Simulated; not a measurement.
# Molecular dynamics of LiH$_{17}$O$_{9}$

Input:

```yaml
accuracy: low
crystal:
  lattice:
    - [6.573138, 0.0, 0.0]
    - [0.0, 6.573138, 0.0]
    - [0.0, 0.0, 6.573138]
  atoms:
    - { symbol: O, position: [0.3542897, -0.06555569, 0.14699975] }
    - { symbol: H, position: [0.21032086, -0.05319789, 0.10744174] }
    - { symbol: H, position: [0.40171634, 0.07392713, 0.14420759] }
    - { symbol: O, position: [0.86462636, 0.42773424, 0.6686907] }
    - { symbol: H, position: [0.84071119, 0.51082411, 0.54512687] }
    - { symbol: H, position: [0.92007346, 0.30065974, 0.61119587] }
    - { symbol: O, position: [0.90404166, 0.60213174, 0.27359044] }
    - { symbol: H, position: [0.91020907, 0.74315389, 0.19753593] }
    - { symbol: H, position: [0.94622732, 0.50015636, 0.17776302] }
    - { symbol: O, position: [0.40536173, 0.28508929, 0.5269024] }
    - { symbol: H, position: [0.27021255, 0.2318534, 0.48528647] }
    - { symbol: H, position: [0.48631673, 0.16202689, 0.5440426] }
    - { symbol: O, position: [0.54525702, 0.48368179, -0.08368044] }
    - { symbol: H, position: [0.57676956, 0.5728709, 0.02834831] }
    - { symbol: H, position: [0.67611514, 0.45559171, -0.1517483] }
    - { symbol: O, position: [0.23663895, 0.71926548, 0.4941121] }
    - { symbol: H, position: [0.30951867, 0.79503129, 0.38853608] }
    - { symbol: H, position: [0.12091137, 0.65909125, 0.41977662] }
    - { symbol: O, position: [1.03264973, 0.10500918, 0.4675953] }
    - { symbol: H, position: [1.09633906, -0.01596955, 0.52349884] }
    - { symbol: H, position: [0.98311313, 0.05636061, 0.32432978] }
    - { symbol: O, position: [0.6357181, 0.89974461, 0.5430778] }
    - { symbol: H, position: [0.68152805, 0.8896729, 0.40269063] }
    - { symbol: H, position: [0.75618578, 0.95166665, 0.61073797] }
    - { symbol: Li, position: [0.40519612, 0.54416597, 0.66085468] }
    - { symbol: O, position: [0.93836707, -0.05085911, 1.13289236] }
    - { symbol: H, position: [0.83423829, 0.00250372, 1.04534231] }
basis:
  ecutwfc: 500.0
kpoints:
  mp_grid: { grid: [1, 1, 1] }
hamiltonian:
  xc: r2scan
  dispersion: d3bj
scf:
  occupations: { method: fermi_dirac, width: 0.02 }
  lower_state_search: "off"
md:
  timestep: 0.5
  n_steps: 30
  ensemble: nvt_langevin
  temperature: 400.0
  initial_velocities: maxwell_boltzmann
  seed: 232034
  friction: 0.02
```

Run as:

```bash
$ dft run input.yaml --threads 1 --pin off --max-ram 3072MiB --backend cpu --events-out ev --progress --plain --runs-dir out
```

It starts from a partly relaxed structure (largest force component 0.78 eV/Å).

Output, in part (step lines):

```
md step     0: t =     0.00 fs  T =   385.2 K  F+E_penalty+E_count = -5598.42020927 eV  E_kin = 1.344304 eV  (9 SCF iters)
md step     1: t =     0.50 fs  T =   386.0 K  F+E_penalty+E_count = -5598.40254894 eV  E_kin = 1.347262 eV  (7 SCF iters)
md step     2: t =     1.00 fs  T =   362.5 K  F+E_penalty+E_count = -5598.34005695 eV  E_kin = 1.265091 eV  (7 SCF iters)
md step     3: t =     1.50 fs  T =   334.6 K  F+E_penalty+E_count = -5598.25587192 eV  E_kin = 1.167907 eV  (7 SCF iters)
md step     4: t =     2.00 fs  T =   309.5 K  F+E_penalty+E_count = -5598.18218945 eV  E_kin = 1.080174 eV  (8 SCF iters)
md step     5: t =     2.50 fs  T =   288.3 K  F+E_penalty+E_count = -5598.14010315 eV  E_kin = 1.006230 eV  (6 SCF iters)
md step     6: t =     3.00 fs  T =   271.0 K  F+E_penalty+E_count = -5598.12706146 eV  E_kin = 0.945736 eV  (6 SCF iters)
md step     7: t =     3.50 fs  T =   272.5 K  F+E_penalty+E_count = -5598.13306292 eV  E_kin = 0.950917 eV  (6 SCF iters)
md step     8: t =     4.00 fs  T =   273.2 K  F+E_penalty+E_count = -5598.13373716 eV  E_kin = 0.953363 eV  (6 SCF iters)
md step     9: t =     4.50 fs  T =   253.4 K  F+E_penalty+E_count = -5598.10943809 eV  E_kin = 0.884306 eV  (6 SCF iters)
md step    10: t =     5.00 fs  T =   245.5 K  F+E_penalty+E_count = -5598.06362999 eV  E_kin = 0.856840 eV  (8 SCF iters)
md step    11: t =     5.50 fs  T =   232.7 K  F+E_penalty+E_count = -5598.01186886 eV  E_kin = 0.812085 eV  (6 SCF iters)
md step    12: t =     6.00 fs  T =   230.0 K  F+E_penalty+E_count = -5597.96862894 eV  E_kin = 0.802792 eV  (6 SCF iters)
md step    13: t =     6.50 fs  T =   232.8 K  F+E_penalty+E_count = -5597.94725277 eV  E_kin = 0.812352 eV  (6 SCF iters)
md step    14: t =     7.00 fs  T =   221.3 K  F+E_penalty+E_count = -5597.95443514 eV  E_kin = 0.772253 eV  (5 SCF iters)
md step    15: t =     7.50 fs  T =   248.0 K  F+E_penalty+E_count = -5597.98837663 eV  E_kin = 0.865351 eV  (5 SCF iters)
md step    16: t =     8.00 fs  T =   257.6 K  F+E_penalty+E_count = -5598.03072751 eV  E_kin = 0.898938 eV  (6 SCF iters)
md step    17: t =     8.50 fs  T =   282.6 K  F+E_penalty+E_count = -5598.06348697 eV  E_kin = 0.986341 eV  (6 SCF iters)
md step    18: t =     9.00 fs  T =   283.6 K  F+E_penalty+E_count = -5598.07405607 eV  E_kin = 0.989620 eV  (6 SCF iters)
md step    19: t =     9.50 fs  T =   286.1 K  F+E_penalty+E_count = -5598.05546971 eV  E_kin = 0.998389 eV  (6 SCF iters)
md step    20: t =    10.00 fs  T =   269.5 K  F+E_penalty+E_count = -5598.00964869 eV  E_kin = 0.940654 eV  (8 SCF iters)
md step    21: t =    10.50 fs  T =   254.1 K  F+E_penalty+E_count = -5597.94404216 eV  E_kin = 0.886751 eV  (6 SCF iters)
md step    22: t =    11.00 fs  T =   242.4 K  F+E_penalty+E_count = -5597.88162025 eV  E_kin = 0.845943 eV  (6 SCF iters)
md step    23: t =    11.50 fs  T =   240.7 K  F+E_penalty+E_count = -5597.85214012 eV  E_kin = 0.840021 eV  (6 SCF iters)
md step    24: t =    12.00 fs  T =   259.8 K  F+E_penalty+E_count = -5597.85978111 eV  E_kin = 0.906851 eV  (6 SCF iters)
md step    25: t =    12.50 fs  T =   272.6 K  F+E_penalty+E_count = -5597.88446028 eV  E_kin = 0.951218 eV  (5 SCF iters)
md step    26: t =    13.00 fs  T =   299.9 K  F+E_penalty+E_count = -5597.90305593 eV  E_kin = 1.046705 eV  (6 SCF iters)
md step    27: t =    13.50 fs  T =   290.8 K  F+E_penalty+E_count = -5597.89286176 eV  E_kin = 1.014752 eV  (6 SCF iters)
md step    28: t =    14.00 fs  T =   271.4 K  F+E_penalty+E_count = -5597.84686856 eV  E_kin = 0.947029 eV  (6 SCF iters)
md step    29: t =    14.50 fs  T =   247.0 K  F+E_penalty+E_count = -5597.77590103 eV  E_kin = 0.862159 eV  (6 SCF iters)
md step    30: t =    15.00 fs  T =   237.7 K  F+E_penalty+E_count = -5597.70860546 eV  E_kin = 0.829419 eV  (8 SCF iters)
```

All steps were run. The mean temperature of the second half is 34 % below the set value. A run of 0.015 ps of so small a system gives no equilibrium averages. Limits of this set-up: coarse k mesh, low accuracy level.

Mean squared displacements from the first frame to the last, about the centre of mass: O 0.01 Å², H 0.04 Å², Li 0.00 Å².

Last frame:

```xyz
27
Lattice="6.5731 0.0000 0.0000 0.0000 6.5731 0.0000 0.0000 0.0000 6.5731" Properties=species:S:1:pos:R:3
O 2.337 -0.453 1.103
H 1.437 -0.446 0.701
H 2.682 0.453 0.998
O 5.655 2.780 4.370
H 5.550 3.125 3.473
H 6.128 1.958 4.150
O 5.984 3.903 1.748
H 6.244 4.831 1.336
H 6.441 3.280 1.141
O 2.636 1.925 3.340
H 1.693 1.593 3.189
H 3.174 1.170 3.593
O 3.583 3.317 -0.601
H 3.602 3.642 0.269
H 4.457 2.883 -0.814
O 1.604 4.638 3.226
H 1.996 5.290 2.616
H 0.800 4.219 2.828
O 6.745 0.646 3.175
H 7.173 -0.248 3.450
H 6.433 0.314 2.211
O 4.215 5.892 3.494
H 4.362 5.832 2.588
H 5.107 5.990 3.866
Li 2.682 3.598 4.312
O 6.192 -0.254 7.536
H 5.357 -0.373 7.085
```

Time of the run: 5.5 min on 1 thread of Arm Neoverse V2 (shared host), peak memory 0.62 GiB.
